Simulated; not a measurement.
Input:

```yaml
crystal:
  periodic: [false, false, false]
  atoms:
    - { symbol: B, position_ang: [0.291183, -0.557768, -0.244237] }
    - { symbol: F, position_ang: [-0.663755, 0.637331, 1.764918] }
    - { symbol: Cl, position_ang: [1.589561, 0.592612, -0.519241] }
    - { symbol: F, position_ang: [-0.83616, -0.45504, -0.922405] }
    - { symbol: "N", position_ang: [0.497617, -1.728927, 0.642108] }
    - { symbol: H, position_ang: [-0.268399, -2.393837, 0.590681] }
    - { symbol: Si, position_ang: [1.907217, -2.221739, 1.574617] }
    - { symbol: H, position_ang: [2.021852, -3.706374, 1.496483] }
    - { symbol: H, position_ang: [3.108309, -1.559914, 1.004761] }
    - { symbol: H, position_ang: [1.764564, -1.841541, 3.016272] }
    - { symbol: H, position_ang: [-0.422989, -0.213301, 2.034944] }
basis:
  gaussian: { orbitals: def2-SVP }
hamiltonian:
  xc: pbe0
  dispersion: d4
relax:
  f_tol: 0.03
  max_steps: 50
```

Launched with:

```bash
$ dft run input.yaml --threads 4 --pin off --max-ram 5120MiB --backend cpu --events-out ev --progress --plain --runs-dir out
```

Hardware: 4 threads of Arm Neoverse V1, on a shared host.

Problem. Roughly how long does this run take, and how much memory?

Solution. 58 s, with a peak of 0.29 GiB, for 25 ionic steps.
